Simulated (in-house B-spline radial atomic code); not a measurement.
**At⁴¹⁺: [Kr] (4d3/2)4 (4d5/2)4**

Method: Dirac-Hartree-Fock, average of the jj configuration, Fermi nucleus of rms radius 5.53912 fm. Calculated with an all-electron radial atomic-structure program (B-spline basis).

Effective charges: Z_r = [3n² - l(l+1)]/(2<r>) from the radius, Z_e = n√(-2ε) from the energy, and Slater's rules. Values are occupation-weighted means over j. An effective charge above Z reflects the relativistic contraction of the inner shells.

```
shell  electrons   ε (eV)  <r> (bohr)    Z_r    Z_e  Slater
   1s          2   -98194     0.01529  98.11  84.95   84.70
   2s          2   -19443     0.06356  94.40  75.61   80.85
   2p          6   -17001      0.0582  85.91  70.70   80.85
   3s          2  -6161.5      0.1639  82.39  63.84   73.75
   3p          6  -5443.4      0.1654  75.59  60.01   73.75
   3d         10    -4664       0.151  69.55  55.54   63.85
   4s          2  -2664.5       0.339  70.80  55.98   57.25
   4p          6  -2398.8      0.3525  65.25  53.11   57.25
   4d          8  -2094.9      0.3544  59.26  49.63   46.55
```

The least bound orbital is 4d5/2 at -2076 eV, while the most diffuse is 4p3/2 (<r> = 0.3608 bohr against 0.3579 bohr): energy order and size order differ.

For the 1s electron the small component carries 10.6 % of the norm, the zero-frequency Breit interaction raises the level by 388.7 eV, self-energy by 255.9 eV, and vacuum polarisation lowers it by 57.18 eV.

Time and hardware: the run behind this needed 0.58 s (wall time) on one thread (processor not recorded).
